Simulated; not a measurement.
Values are calculated unless marked as measured or tabulated.
Polarisabilities and homonuclear dispersion coefficients (atomic units). Level of theory: scalar-relativistic Kohn-Sham, LB94 model potential, spin-polarised, spherical densities, finite nucleus; open shells are filled with parallel spins first (spin-orbit coupling, left out, can overturn this in heavy ions); Fermi nuclear charge, rms radius of each element as measured or else 0.836 A^(1/3) + 0.57 fm (a radial shooting solver on a logarithmic mesh with Libxc functionals). Response by self-consistent Sternheimer equations with the Hartree and adiabatic LDA kernel, the relativistic mass of each level held fixed and spin-orbit coupling left out. For heavy and open-shell atoms this level of theory can miss by tens of per cent. "Uncoupled" leaves out the induced potential. Quadrupole and octupole values are given only where no p, d or f shell is open.

species      configuration  alpha1 (bohr^3)  alpha1, uncoupled     C6
Ag3+              [Kr] 4d8            4.065              6.098  18.56
Pm3+              [Xe] 4f4            6.524              11.79  38.50
Kr2+     [Ar] 3d10 4s2 4p4            7.340              11.50  36.07
Se3+     [Ar] 3d10 4s2 4p1            5.960              9.714  20.37
Fm+          [Rn] 5f12 7s1            35.93              60.00  294.5
Kr+      [Ar] 3d10 4s2 4p5            10.65              16.61  65.19
Ar+           [Ne] 3s2 3p5            7.074              11.10  32.07

Cost: 7 timed runs behind this needed 0.95 to 7.1 s of wall time each (median 1.7 s), on one thread (processor not recorded).
